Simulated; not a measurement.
Consider the redistribution: `C[O][GeH]` + `COBO` → `C[O][Ge][O]C` + `BO`.

Gas-phase electronic energies from the program, PBE0-D4/def2-TZVP geometries. CBS: MP2 limit from def2 TZ/QZ plus the TZ coupled-cluster correction, frozen cores. This one scheme is used for every species. DFT in def2-TZVPP. HSE06 is defined as in plane-wave codes. For Ge outer-core shells are correlated without core-valence functions, which leaves a few kJ/mol of doubt a bond. Scalar relativity is left out up to krypton. One conformer a species, not always the lowest.

```json
{"level": "B97M-V", "ΔE (kcal/mol)": "10.6", "difference from CCSD(T)/CBS": "3.2"}
{"level": "CAM-B3LYP-D4", "ΔE (kcal/mol)": "8.6", "difference from CCSD(T)/CBS": "1.2"}
{"level": "ωB97X-V", "ΔE (kcal/mol)": "7.8", "difference from CCSD(T)/CBS": "0.4"}
{"level": "r2SCANh", "ΔE (kcal/mol)": "8.6", "difference from CCSD(T)/CBS": "1.2"}
{"level": "HSE06", "ΔE (kcal/mol)": "9.7", "difference from CCSD(T)/CBS": "2.3"}
{"level": "LC-ωPBE", "ΔE (kcal/mol)": "9.0", "difference from CCSD(T)/CBS": "1.6"}
{"level": "HF/def2-SVP", "ΔE (kcal/mol)": "14.0", "difference from CCSD(T)/CBS": "6.6"}
{"level": "SCS-MP2/def2-TZVPP", "ΔE (kcal/mol)": "6.5", "difference from CCSD(T)/CBS": "-0.9"}
{"level": "MP2/def2-QZVPP", "ΔE (kcal/mol)": "5.8", "difference from CCSD(T)/CBS": "-1.6"}
{"level": "CCSD/CBS(def2)", "ΔE (kcal/mol)": "8.1", "difference from CCSD(T)/CBS": "0.7"}
{"level": "CCSD(T)/CBS", "ΔE (kcal/mol)": "7.4", "difference from CCSD(T)/CBS": "0"}
```

Largest T1 diagnostic among the species: 0.016.

From r2SCAN to r2SCAN0 (25 % exact exchange), in def2-TZVPP and without D4, ΔE moves by +1.3 kcal/mol. At CCSD(T), def2-SVP lies +4.2 kcal/mol from the extrapolated value and def2-TZVPP +0.6 kcal/mol.

CCSD(T)/CBS has its own doubt, a few kJ/mol and more with outer-core shells, so smaller differences from it don't rank the levels.

Wall times of runs on species here (5 to 11 atoms): PBE0-D4/def2-TZVPP single point (4 runs), 0.65 to 2.4 s each on 2 to 4 threads; CCSD(T)/def2-SVP single point (4 runs), 0.3 to 6.5 s each on 2 to 4 threads; wB97X-V/def2-TZVPP single point (4 runs), 2.3 to 6.5 s each on 2 to 4 threads; PBE0-D4/def2-TZVP relaxation (4 runs), 3.9 to 18 s each on 2 to 4 threads; CCSD(T)/def2-QZVPP single point, 37 s on 2 threads; PBE0-D4/def2-TZVP vibrational analysis (4 runs), 13 s to 2 min each on 2 to 4 threads. The processor wasn't recorded. The program was a development build.
